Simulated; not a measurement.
The input (input.yaml):

```yaml
crystal:
  periodic: [false, false, false]
  atoms:
    - { symbol: "N", position_ang: [-0.592754, -1.645156, -0.430826] }
    - { symbol: C, position_ang: [-0.652398, -0.683194, 0.592789] }
    - { symbol: F, position_ang: [-1.76861, 0.237759, 0.465783] }
    - { symbol: Si, position_ang: [0.876343, 0.460053, 0.506702] }
    - { symbol: "N", position_ang: [0.652773, 1.254866, -1.017231] }
    - { symbol: Cl, position_ang: [0.863834, 1.697748, 2.202456] }
    - { symbol: H, position_ang: [-1.401659, -2.275853, -0.461338] }
    - { symbol: H, position_ang: [-0.434113, -1.226176, -1.354806] }
    - { symbol: H, position_ang: [-0.791223, -1.176036, 1.578994] }
    - { symbol: H, position_ang: [2.199361, -0.239223, 0.500813] }
    - { symbol: H, position_ang: [1.391711, 1.848432, -1.402317] }
    - { symbol: H, position_ang: [-0.266164, 1.69158, -1.147118] }
basis:
  gaussian: { orbitals: def2-SVP }
hamiltonian:
  xc: pbe
  dispersion: d4
neb:
  order_check: false
  images: 9
  f_tol: 0.05
  max_iterations: 10
  final_atoms:
    - { symbol: "N", position_ang: [-1.41942822, -0.82561363, -0.36312952] }
    - { symbol: C, position_ang: [-0.16912909, -1.07274842, 0.24678581] }
    - { symbol: F, position_ang: [-0.24848279, -1.73250904, 1.51395965] }
    - { symbol: Si, position_ang: [0.74823982, 0.58315142, 0.50161612] }
    - { symbol: "N", position_ang: [1.15865785, 1.17865895, -1.06614233] }
    - { symbol: Cl, position_ang: [-0.6193424, 1.77466386, 1.58815075] }
    - { symbol: H, position_ang: [-2.00243047, -0.19720969, 0.20452527] }
    - { symbol: H, position_ang: [-1.94682308, -1.680381, -0.57667126] }
    - { symbol: H, position_ang: [0.43422293, -1.74262076, -0.40699847] }
    - { symbol: H, position_ang: [1.98600954, 0.48507329, 1.3329891] }
    - { symbol: H, position_ang: [1.73741759, 2.01606929, -1.16713684] }
    - { symbol: H, position_ang: [0.41818933, 1.15826573, -1.77404726] }
  initial_path:
    images:
      - { positions_ang: [[-0.592754, -1.645156, -0.430826], [-0.652398, -0.683194, 0.592789], [-1.76861, 0.237759, 0.465783], [0.876343, 0.460053, 0.506702], [0.652773, 1.254866, -1.017231], [0.863834, 1.697748, 2.202456], [-1.401659, -2.275853, -0.461338], [-0.434113, -1.226176, -1.354806], [-0.791223, -1.176036, 1.578994], [2.199361, -0.239223, 0.500813], [1.391711, 1.848432, -1.402317], [-0.266164, 1.69158, -1.147118]] }
      - { positions_ang: [[-0.72385344, -1.52275986, -0.46679566], [-0.57790424, -0.75140369, 0.55948208], [-1.60670104, -0.04858441, 0.69169235], [0.86702288, 0.48214667, 0.50092102], [0.76057562, 1.22249886, -1.03573541], [0.63999637, 1.78388143, 2.02997137], [-1.52527684, -1.91136427, -0.43792727], [-0.66133904, -1.37553593, -1.24793323], [-0.55862206, -1.31661114, 1.32803919], [2.16543637, -0.11447631, 0.6508376], [1.4443526, 1.87639061, -1.312413], [-0.14658616, 1.62061804, -1.22623803]] }
      - { positions_ang: [[-0.85495287, -1.40036372, -0.50276532], [-0.50341049, -0.81961339, 0.52617517], [-1.44479209, -0.33492781, 0.9176017], [0.85770275, 0.50424033, 0.49514004], [0.86837824, 1.19013172, -1.05423982], [0.41615874, 1.87001485, 1.85748674], [-1.64889469, -1.54687554, -0.41451655], [-0.88856509, -1.52489586, -1.14106046], [-0.32602112, -1.45718628, 1.07708437], [2.13151173, 0.01027038, 0.8008622], [1.4969942, 1.90434922, -1.22250901], [-0.02700832, 1.54965609, -1.30535806]] }
      - { positions_ang: [[-0.98605231, -1.27796758, -0.53873498], [-0.42891673, -0.88782308, 0.49286825], [-1.28288313, -0.62127122, 1.14351105], [0.84838263, 0.526334, 0.48935906], [0.97618086, 1.15776458, -1.07274423], [0.19232111, 1.95614828, 1.68500211], [-1.77251253, -1.1823868, -0.39110582], [-1.11579113, -1.67425579, -1.0341877], [-0.09342018, -1.59776142, 0.82612956], [2.0975871, 0.13501707, 0.95088679], [1.54963581, 1.93230783, -1.13260501], [0.09256952, 1.47869413, -1.38447809]] }
      - { positions_ang: [[-1.11715175, -1.15557144, -0.57470464], [-0.35442297, -0.95603277, 0.45956134], [-1.12097417, -0.90761463, 1.36942039], [0.8390625, 0.54842767, 0.48357807], [1.08398347, 1.12539744, -1.09124863], [-0.03151652, 2.04228171, 1.51251749], [-1.89613037, -0.81789807, -0.36769509], [-1.34301718, -1.82361572, -0.92731493], [0.13918076, -1.73833656, 0.57517475], [2.06366247, 0.25976376, 1.10091139], [1.60227741, 1.96026645, -1.04270102], [0.21214735, 1.40773217, -1.46359812]] }
      - { positions_ang: [[-1.24825118, -1.0331753, -0.6106743], [-0.27992922, -1.02424247, 0.42625442], [-0.95906522, -1.19395803, 1.59532974], [0.82974238, 0.57052133, 0.47779709], [1.19178609, 1.09303029, -1.10975304], [-0.25535415, 2.12841513, 1.34003286], [-2.01974822, -0.45340934, -0.34428437], [-1.57024322, -1.97297565, -0.82044216], [0.3717817, -1.8789117, 0.32421994], [2.02973784, 0.38451045, 1.25093599], [1.65491901, 1.98822506, -0.95279702], [0.33172519, 1.33677022, -1.54271815]] }
      - { positions_ang: [[-1.28248659, -0.99166297, -0.56116534], [-0.25776919, -1.03394366, 0.3903607], [-0.81694873, -1.30166823, 1.57905572], [0.81344187, 0.57304735, 0.4825609], [1.18516044, 1.11015603, -1.1010309], [-0.3281518, 2.05766488, 1.38965644], [-2.01628467, -0.40216941, -0.23452244], [-1.64555919, -1.91445672, -0.77168798], [0.38426994, -1.85165351, 0.17797626], [2.02099218, 0.40462302, 1.26734661], [1.67141872, 1.9937939, -0.99566499], [0.34901802, 1.30106932, -1.58898397]] }
      - { positions_ang: [[-1.316722, -0.95015063, -0.51165639], [-0.23560916, -1.04364485, 0.35446697], [-0.67483225, -1.40937844, 1.5627817], [0.79714135, 0.57557337, 0.4873247], [1.17853479, 1.12728176, -1.09230876], [-0.40094945, 1.98691462, 1.43928001], [-2.01282112, -0.35092948, -0.12476051], [-1.72087516, -1.85593779, -0.7229338], [0.39675819, -1.82439532, 0.03173258], [2.01224652, 0.42473559, 1.28375723], [1.68791844, 1.99936275, -1.03853295], [0.36631085, 1.26536842, -1.63524979]] }
      - { positions_ang: [[-1.35095741, -0.9086383, -0.46214743], [-0.21344914, -1.05334604, 0.31857325], [-0.53271576, -1.51708864, 1.54650768], [0.78084084, 0.57809938, 0.49208851], [1.17190914, 1.14440749, -1.08358662], [-0.4737471, 1.91616437, 1.48890359], [-2.00935757, -0.29968955, -0.01499859], [-1.79619113, -1.79741886, -0.67417962], [0.40924644, -1.79713713, -0.11451111], [2.00350086, 0.44484816, 1.30016786], [1.70441815, 2.00493159, -1.08140092], [0.38360368, 1.22966752, -1.68151562]] }
      - { positions_ang: [[-1.38519281, -0.86712596, -0.41263848], [-0.19128911, -1.06304723, 0.28267953], [-0.39059928, -1.62479884, 1.53023367], [0.76454033, 0.5806254, 0.49685231], [1.16528349, 1.16153322, -1.07486447], [-0.54654475, 1.84541411, 1.53852717], [-2.00589402, -0.24844962, 0.09476334], [-1.87150711, -1.73889993, -0.62542544], [0.42173468, -1.76987894, -0.26075479], [1.9947552, 0.46496072, 1.31657848], [1.72091787, 2.01050044, -1.12426888], [0.4008965, 1.19396663, -1.72778144]] }
      - { positions_ang: [[-1.41942822, -0.82561363, -0.36312952], [-0.16912909, -1.07274842, 0.24678581], [-0.24848279, -1.73250904, 1.51395965], [0.74823982, 0.58315142, 0.50161612], [1.15865785, 1.17865895, -1.06614233], [-0.6193424, 1.77466386, 1.58815075], [-2.00243047, -0.19720969, 0.20452527], [-1.94682308, -1.680381, -0.57667126], [0.43422293, -1.74262076, -0.40699847], [1.98600954, 0.48507329, 1.3329891], [1.73741759, 2.01606929, -1.16713684], [0.41818933, 1.15826573, -1.77404726]] }
```

Launched with:

```bash
$ dft run input.yaml --threads 2 --pin off --max-ram 3072MiB --backend cpu --events-out ev --progress --plain --runs-dir out
```

Hardware: 2 threads of Arm Neoverse V1 (shared host).

**Question.** Roughly how long does this run take, and how much memory?

**Answer.** 3.9 min, with a peak of 0.18 GiB, for 10 band iterations.
